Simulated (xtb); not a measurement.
HCl3Ge (SMILES [Cl][GeH]([Cl])[Cl]), singlet, geometry from GFN2-xTB, atoms displaced at random by about 0.02 Å a coordinate.

xtb was given this input:
```
$ xtb mol.xyz --gfn 2 --opt --json

# file mol.xyz
5

Ge    -0.06136791    -0.00062079     0.40172404
Cl    -0.18107848     1.96575510    -0.30743873
Cl     1.87110016    -0.80373138    -0.18161770
Cl    -1.59081117    -1.18989356    -0.41785404
H     -0.20776687    -0.01654921     1.92261581
```

What does this run give for the dipole moment, HOMO-LUMO gap, total energy at the end of the optimisation?


```yaml
dipole_moment: 1.33 D
HOMO-LUMO gap: 6.37 eV
total_energy_at_the_end_of_the_optimisation: -16.234086 Ha
```
